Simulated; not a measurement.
Computed with an electronic-structure code on PBE0-D4/def2-TZVP structures; ΔE is electronic, products minus reactants. CCSD(T)/CBS is the MP2 limit (def2-TZVPP, def2-QZVPP) plus CCSD(T) − MP2 in def2-TZVPP, frozen cores. DFT in def2-TZVPP. B3LYP here is the variant with VWN-RPA as its local correlation; programs differ in this. For Br, Ga outer-core shells are correlated without core-valence functions, which leaves a few kJ/mol of doubt a bond. Scalar relativity is left out up to krypton. One conformer a species, not always the lowest.

Reaction (redistribution): `[CH3][Ga]([CH3])[NH2]` + `N[SiH](Br)CF` → `[CH3][Ga]([NH2])[CH2]F` + `C[SiH](N)Br`

`[CH3][Ga]([CH3])[NH2]`:

```xyz
12

C    -1.054    1.480    0.582
Ga    0.135    0.029   -0.008
C    -0.419   -1.794   -0.498
N     1.916    0.407   -0.109
H    -0.498    2.393    0.804
H    -1.794    1.708   -0.189
H    -1.604    1.187    1.479
H    -1.138   -1.770   -1.321
H     0.431   -2.406   -0.803
H    -0.911   -2.285    0.345
H     2.318    1.302    0.115
H     2.619   -0.251   -0.399
```

`N[SiH](Br)CF`:

Cartesian coordinates in Å:
```
N -0.685 -0.734 1.261
Si -0.667 0.095 -0.222
Br -1.213 -1.145 -2.008
C 1.097 0.718 -0.473
F 1.993 -0.308 -0.180
H -1.548 -1.084 1.646
H 0.086 -1.351 1.470
H -1.646 1.205 -0.201
H 1.305 1.553 0.206
H 1.278 1.051 -1.499
```

`[CH3][Ga]([NH2])[CH2]F`:

Z-matrix (Å, degrees):
```
C
Ga 1 1.958
H 1 1.092 2 110.2
H 1 1.091 2 111.7 3 -121.0
H 1 1.092 2 110.2 3 118.1
N 2 1.821 1 119.6 3 121.6
C 2 1.993 1 125.0 3 -58.4
H 6 1.006 2 124.9 1 179.9
H 6 1.006 2 123.7 1 -0.0
F 7 1.397 2 110.8 1 -0.0
H 7 1.096 2 111.8 1 -120.1
H 7 1.095 2 111.7 1 120.1
```

`C[SiH](N)Br`:

Z-matrix (Å, degrees):
```
C
Si 1 1.854
H 1 1.093 2 110.6
H 1 1.093 2 110.2 3 -120.2
H 1 1.091 2 110.5 3 119.4
N 2 1.706 1 110.1 3 60.0
Br 2 2.254 1 106.8 3 -64.0
H 2 1.480 1 114.1 3 -179.0
H 6 1.008 2 119.4 1 169.7
H 6 1.008 2 119.7 1 -48.5
```

| level | ΔE (eV) |
| --- | --- |
| r2SCAN-D4 | -0.06 |
| B3LYP | -0.07 |
| HF/def2-TZVPP | -0.07 |
| MP2/def2-QZVPP | -0.05 |

Question: What does CCSD(T)/CBS give? (An estimate is asked.)

Answer: the program gave: -0.06 eV. The listed levels differ from it by 0.00, -0.01, -0.01, 0.01 eV.

Largest T1 diagnostic among the species: 0.012.

CCSD(T)/CBS has its own doubt, a few kJ/mol and more with outer-core shells, so smaller differences from it don't rank the levels.

Wall times of runs on species here (10 to 12 atoms): PBE0-D4/def2-TZVPP single point (4 runs), 2.4 to 3.9 s each; r2SCAN-D4/def2-TZVPP single point (4 runs), 3.8 to 5.5 s each; MP2/def2-QZVPP single point (4 runs), 16 to 38 s each; PBE0-D4/def2-TZVP relaxation (4 runs), 20 to 47 s each; PBE0-D4/def2-TZVP vibrational analysis (2 runs), 1.8 to 3 min each; CCSD(T)/def2-TZVPP single point (4 runs), 1.8 to 6.1 min each. They ran on 4 threads of Arm Neoverse V2 (where recorded). Some hosts were shared, and the program was a development build.
